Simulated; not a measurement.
The numbers below are computed, except where a source is named.
All-electron atom: the plutonium ion Pu12+ in [Hg] 6p2 (the NIST ground configuration). Level of theory: scalar-relativistic Kohn-Sham, PBE, spin-polarised, spherical densities, finite nucleus; open shells are filled with parallel spins first (spin-orbit coupling, left out, can overturn this in heavy ions); Fermi nuclear charge, rms radius 5.8948 fm (a radial shooting solver on a logarithmic mesh with Libxc functionals).

Normalised radial functions P(r) = r R(r), r in bohr:

r,5d down,6p up
0.001452,0.0001,0.0057
0.001936,0.0002,0.0090
0.002562,0.0004,0.0139
0.003417,0.0008,0.0217
0.004557,0.0017,0.0336
0.006078,0.0035,0.0512
0.008042,0.0073,0.0754
0.01073,0.0150,0.1089
0.01431,0.0303,0.1500
0.01893,0.0583,0.1914
0.02525,0.1094,0.2211
0.03367,0.1928,0.2121
0.04491,0.3116,0.1344
0.05942,0.4415,-0.0182
0.07925,0.5256,-0.2090
0.1057,0.4485,-0.3074
0.1399,0.1309,-0.1772
0.1865,-0.3748,0.1701
0.2488,-0.7325,0.4256
0.3318,-0.5386,0.2212
0.4391,0.2087,-0.3300
0.5856,1.0391,-0.6232
0.781,1.3093,-0.1524
1.033,0.9540,0.6724
1.378,0.4170,1.0552
1.838,0.1023,0.7165
2.452,0.0120,0.2384
3.244,0.0006,0.0367
4.327,0.0000,0.0019

5d down: eigenvalue -298.75 eV, 2 radial nodes at r = 0.151, 0.411 bohr, <r> = 0.808 bohr, 90 % of the charge inside 1.16 bohr. 6p up: eigenvalue -183.83 eV, 4 radial nodes at r = 0.0578, 0.164, 0.374, 0.823 bohr, <r> = 1.40 bohr, 90 % of the charge inside 1.95 bohr.

The run behind this took 0.3 s on one thread (processor not recorded).
